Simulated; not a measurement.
Isolated molecules relaxed with PBE0-D4/def2-TZVP; ΔE leaves out vibrations. CCSD(T)/CBS adds triple-zeta CCSD(T) − MP2 to the extrapolated MP2 energy (def2 sets, frozen cores). Functionals use def2-TZVPP. B3LYP here is the variant with VWN-RPA as its local correlation; programs differ in this.

`CC1([SiH3])C[SiH2]1` → `C[SiH]1C[SiH2]C1`  (isomerisation)

| level | ΔE (kJ/mol) | difference from CCSD(T)/CBS |
| --- | --- | --- |
| r2SCAN-D4 | -179.4 | -4.1 |
| PBE0-D4 | -178.8 | -3.5 |
| B3LYP-D4 | -171.6 | 3.7 |
| ωB97M-V | -179.9 | -4.6 |
| B2PLYP | -174.4 | 0.9 |
| PBE | -172.5 | 2.8 |
| r2SCAN | -179.7 | -4.4 |
| PBE0 | -180.0 | -4.7 |
| B3LYP | -173.8 | 1.5 |
| MP2/def2-TZVPP | -173.4 | 1.9 |
| CCSD/def2-TZVPP | -174.5 | 0.8 |
| HF/def2-QZVPP | -179.8 | -4.5 |
| MP2/def2-QZVPP | -175.3 | 0.0 |
| SCS-MP2/def2-QZVPP | -171.9 | 3.4 |
| HF/CBS(def2) | -179.8 | -4.5 |
| MP2/CBS(def2) | -176.8 | -1.5 |
| CCSD(T)/CBS | -175.3 | 0 |

Largest T1 diagnostic among the species: 0.011.

In def2-TZVPP, CCSD(T) changes the Hartree–Fock value by +8.1 kJ/mol (the triples alone add +2.6 kJ/mol) and MP2 changes it by +6.6 kJ/mol. From PBE to PBE0 (25 % exact exchange), in def2-TZVPP and without D4, ΔE moves by −7.5 kJ/mol.

CCSD(T)/CBS has its own doubt, a few kJ/mol and more with outer-core shells, so smaller differences from it don't rank the levels.

Wall times of runs on species here (15 atoms): PBE0-D4/def2-TZVPP single point (2 runs), 3.7 to 4 s each; B3LYP-D4/def2-TZVPP single point (2 runs), 6.5 to 7 s each; MP2/def2-QZVPP single point (2 runs), 30 to 34 s each; CCSD(T)/def2-TZVPP single point (2 runs), 9.5 to 10 min each. They ran on 4 threads of AMD EPYC 7B13. The hosts were shared, and the program was a development build.
